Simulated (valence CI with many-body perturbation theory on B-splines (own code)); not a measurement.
## E1 line list for Db LXXIV

Computed by configuration interaction combined with many-body perturbation theory (CI+MBPT): four valence electrons over a frozen Dirac-Fock core [Ar] 3d10, a basis of 11 s, 11 p, 10 d, 8 f, 5 g, 2 h functions for each j, with the one-electron correlation potential Σ1 (screened to all orders), the two-electron term Σ2, the three-electron term Σ3, Breit, model QED; selected single and double excitations, second order for the rest, scaled by the run's own slope (own B-spline code, finite nucleus).

The last digits are not significant, and no measured levels were compared; by estimate large intervals hold to a few tenths of a per cent, small ones and those within an open d or f shell to about a per cent. Among the levels kept, up to 610 cm⁻¹ of a level comes from second order outside the variational space, and about a tenth of that is noise between levels of different J, which matters for small intervals.

Lines 101 to 150 of 577 in falling wavelength, among levels below 171.28 Ry, chosen from the strongest by gf and those to the six lowest levels. Wavelengths and rates use the calculated energies. Electric multipoles are in the length gauge, E1 and E2 with the static RPA response of the core. Weak lines are less certain than strong ones. Lines between different terms over intervals too small for the method are left out, as are lines whose strength nearly cancels. The highest levels of a list are the least certain.

Levels are named by their leading jj configuration (3d3/2^4 stands for four electrons in 3d with j = 3/2), which in mixed levels can hold well under half, so a name can repeat and another be missing. Letters in brackets count levels of one name in rising energy.

| λ vac (nm) | Upper | Lower | A (s⁻¹) | log gf | Branch % |
| --- | --- | --- | --- | --- | --- |
| 4.138 | (4s^2 4p1/2 4d3/2) J=1 | (4s^2 4p1/2 4p3/2) J=1 | 4.17e+10 | -1.49 | 0.1 |
| 4.032 | (4s^2 4d3/2 4f7/2) J=5 | (4s^2 4p3/2 4f5/2) J=4 | 5.12e+10 | -0.86 | 0.3 |
| 3.955 | (4s 4p1/2 4p3/2 4f7/2) J=3 [c] | (4s 4p1/2 4p3/2 4d5/2) J=2 [d] | 2.19e+11 | -0.45 | 1.9 |
| 3.955 | (4s 4p1/2 4p3/2 4f7/2) J=5 [b] | (4s 4p1/2 4p3/2 4d5/2) J=4 [c] | 4.46e+10 | -0.94 | 5.3 |
| 3.948 | (4s^2 4p3/2 4f7/2) J=3 | (4s^2 4p3/2 4d5/2) J=3 | 1.01e+11 | -0.78 | 13.5 |
| 3.929 | (4s 4p1/2 4p3/2 4f7/2) J=4 [c] | (4s 4p1/2 4p3/2 4d5/2) J=3 [d] | 1.75e+11 | -0.44 | 1.8 |
| 3.926 | (4s^2 4p3/2 4f7/2) J=4 | (4s^2 4p3/2 4d5/2) J=3 | 2.53e+11 | -0.28 | 17.4 |
| 3.924 | (4s^2 4d3/2 4f7/2) J=4 | (4s^2 4p3/2 4f5/2) J=3 | 1.30e+11 | -0.57 | 0.6 |
| 3.915 | (4s 4p1/2 4p3/2 4f7/2) J=1 | (4s 4p1/2 4p3/2 4d5/2) J=0 | 2.37e+11 | -0.79 | 22.2 |
| 3.902 | (4s 4p1/2 4p3/2 4f7/2) J=4 [d] | (4s 4p1/2 4p3/2 4d5/2) J=3 [d] | 5.88e+10 | -0.92 | 0.4 |
| 3.895 | (4s^2 4d3/2 4f7/2) J=3 | (4s^2 4p3/2 4f5/2) J=2 | 9.65e+10 | -0.81 | 0.4 |
| 3.862 | (4s^2 4p3/2 4f7/2) J=2 | (4s^2 4p3/2 4d5/2) J=1 | 3.90e+11 | -0.36 | 41.1 |
| 3.849 | (4s 4p1/2 4p3/2 4f7/2) J=4 [a] | (4s 4p1/2 4p3/2 4d5/2) J=3 [a] | 2.28e+11 | -0.34 | 4.6 |
| 3.844 | (4s 4p1/2 4p3/2 4f7/2) J=2 [b] | (4s 4p1/2 4p3/2 4d5/2) J=1 [b] | 2.43e+11 | -0.57 | 11.4 |
| 3.836 | (4s 4p1/2 4p3/2 4f7/2) J=4 [b] | (4s 4p1/2 4p3/2 4d5/2) J=4 [b] | 1.24e+11 | -0.61 | 8.2 |
| 3.832 | (4s 4p1/2 4p3/2 4f7/2) J=5 [b] | (4s 4p1/2 4p3/2 4d5/2) J=4 [b] | 2.15e+11 | -0.28 | 25.6 |
| 3.830 | (4s 4p1/2^2 4f7/2) J=3 | (4s 4p1/2^2 4d5/2) J=2 | 5.43e+11 | -0.08 | 75.6 |
| 3.829 | (4s 4p1/2 4p3/2 4f7/2) J=2 [a] | (4s 4p1/2 4p3/2 4d5/2) J=1 [a] | 3.90e+11 | -0.37 | 15.1 |
| 3.828 | (4s 4p1/2 4p3/2 4f7/2) J=2 [c] | (4s 4p1/2 4p3/2 4d5/2) J=1 [c] | 2.65e+11 | -0.54 | 2.6 |
| 3.807 | (4s 4p1/2 4p3/2 4f7/2) J=3 [b] | (4s 4p1/2 4p3/2 4d5/2) J=2 [b] | 3.40e+11 | -0.29 | 16.8 |
| 3.803 | (4s 4p1/2 4p3/2 4f7/2) J=3 [d] | (4s 4p1/2 4p3/2 4d5/2) J=2 [c] | 2.79e+11 | -0.37 | 1.9 |
| 3.790 | (4s 4p1/2^2 4d5/2) J=3 | (4s^2 4p1/2 4d3/2) J=2 | 3.91e+08 | -3.23 | 0.0 |
| 3.788 | (4s^2 4p1/2 4f7/2) J=4 | (4s^2 4p1/2 4d5/2) J=3 | 5.51e+11 | 0.03 | 99.9 |
| 3.787 | (4s 4p1/2 4p3/2 4f7/2) J=4 [b] | (4s 4p1/2 4p3/2 4d5/2) J=3 [b] | 2.71e+11 | -0.28 | 17.8 |
| 3.773 | (4s 4p1/2 4p3/2 4f7/2) J=3 [a] | (4s 4p1/2 4p3/2 4d5/2) J=2 [a] | 4.23e+11 | -0.20 | 16.5 |
| 3.770 | (4s^2 4d3/2 4f7/2) J=2 | (4s^2 4d3/2 4d5/2) J=1 | 5.01e+11 | -0.27 | 2.2 |
| 3.770 | (4s^2 4p1/2 4f7/2) J=3 | (4s^2 4p1/2 4d5/2) J=2 | 6.54e+11 | -0.01 | 92.5 |
| 3.759 | (4s^2 4d3/2 4f7/2) J=3 | (4s^2 4d3/2 4d5/2) J=2 | 3.47e+11 | -0.29 | 1.5 |
| 3.750 | (4s 4p1/2^2 4f7/2) J=4 | (4s 4p1/2^2 4d5/2) J=3 | 5.00e+11 | -0.02 | 80.5 |
| 3.743 | (4s^2 4d3/2 4f7/2) J=4 | (4s^2 4d3/2 4d5/2) J=4 | 5.85e+10 | -0.96 | 0.3 |
| 3.743 | (4s 4p1/2 4p3/2 4f7/2) J=4 [c] | (4s 4p1/2 4p3/2 4d5/2) J=4 [c] | 6.88e+10 | -0.89 | 0.7 |
| 3.739 | (4s 4p1/2 4p3/2 4f7/2) J=5 [c] | (4s 4p1/2 4p3/2 4d5/2) J=4 [c] | 3.35e+11 | -0.11 | 3.3 |
| 3.738 | (4s 4p1/2 4p3/2 4f7/2) J=3 [b] | (4s 4p1/2 4p3/2 4d5/2) J=3 [b] | 2.06e+11 | -0.52 | 10.2 |
| 3.736 | (4s^2 4p3/2 4f7/2) J=3 | (4s^2 4p3/2 4d5/2) J=2 | 5.71e+11 | -0.08 | 76.2 |
| 3.729 | (4s 4p1/2 4p3/2 4f7/2) J=2 [b] | (4s 4p1/2 4p3/2 4d5/2) J=2 [b] | 3.28e+11 | -0.47 | 15.3 |
| 3.721 | (4s^2 4d3/2 4f7/2) J=4 | (4s^2 4d3/2 4d5/2) J=3 | 3.77e+11 | -0.15 | 1.7 |
| 3.714 | (4s 4p1/2 4p3/2 4f7/2) J=2 [c] | (4s 4p1/2 4p3/2 4d5/2) J=1 [b] | 1.23e+11 | -0.90 | 1.2 |
| 3.708 | (4s 4p1/2 4p3/2 4f7/2) J=4 [c] | (4s 4p1/2 4p3/2 4d5/2) J=3 [c] | 1.28e+11 | -0.62 | 1.4 |
| 3.700 | (4s 4p1/2 4p3/2 4f7/2) J=3 [c] | (4s 4p1/2 4p3/2 4d5/2) J=3 [c] | 1.26e+11 | -0.74 | 1.1 |
| 3.690 | (4s^2 4d3/2 4f7/2) J=2 | (4s^2 4d3/2 4d5/2) J=2 | 1.20e+11 | -0.91 | 0.5 |
| 3.684 | (4s 4p1/2 4p3/2 4f7/2) J=4 [d] | (4s 4p1/2 4p3/2 4d5/2) J=3 [c] | 5.27e+11 | -0.02 | 3.3 |
| 3.673 | (4s^2 4d3/2 4f7/2) J=5 | (4s^2 4d3/2 4d5/2) J=4 | 4.21e+11 | -0.03 | 2.2 |
| 3.659 | (4s^2 4d3/2 4f7/2) J=3 | (4s^2 4d3/2 4d5/2) J=3 | 1.22e+11 | -0.77 | 0.5 |
| 3.649 | (4s 4p1/2 4p3/2 4f7/2) J=6 | (4s 4p1/2 4p3/2 4d5/2) J=5 | 5.78e+11 | 0.18 | 91.4 |
| 3.641 | (4s 4p1/2^2 4d5/2) J=2 | (4s^2 4p1/2 4d3/2) J=2 | 1.88e+09 | -2.73 | 0.1 |
| 3.635 | (4s^2 4p3/2 4f7/2) J=5 | (4s^2 4p3/2 4d5/2) J=4 | 7.76e+11 | 0.23 | 99.5 |
| 3.633 | (4s 4p1/2 4p3/2 4f7/2) J=4 [c] | (4s 4p1/2 4p3/2 4d5/2) J=4 [b] | 8.43e+10 | -0.82 | 0.9 |
| 3.631 | (4s 4p1/2 4p3/2 4f7/2) J=2 [a] | (4s 4p1/2 4p3/2 4d5/2) J=2 [a] | 1.92e+11 | -0.72 | 7.4 |
| 3.629 | (4s 4p1/2 4p3/2 4f7/2) J=5 [c] | (4s 4p1/2 4p3/2 4d5/2) J=4 [b] | 2.67e+11 | -0.24 | 2.6 |
| 3.627 | (4s 4p1/2 4p3/2 4f7/2) J=5 [a] | (4s 4p1/2 4p3/2 4d5/2) J=4 [a] | 7.00e+11 | 0.18 | 82.2 |

Run time: the calculation behind this took 2.5 min on one thread of Arm Neoverse V1. The host was shared, so the time is rough.
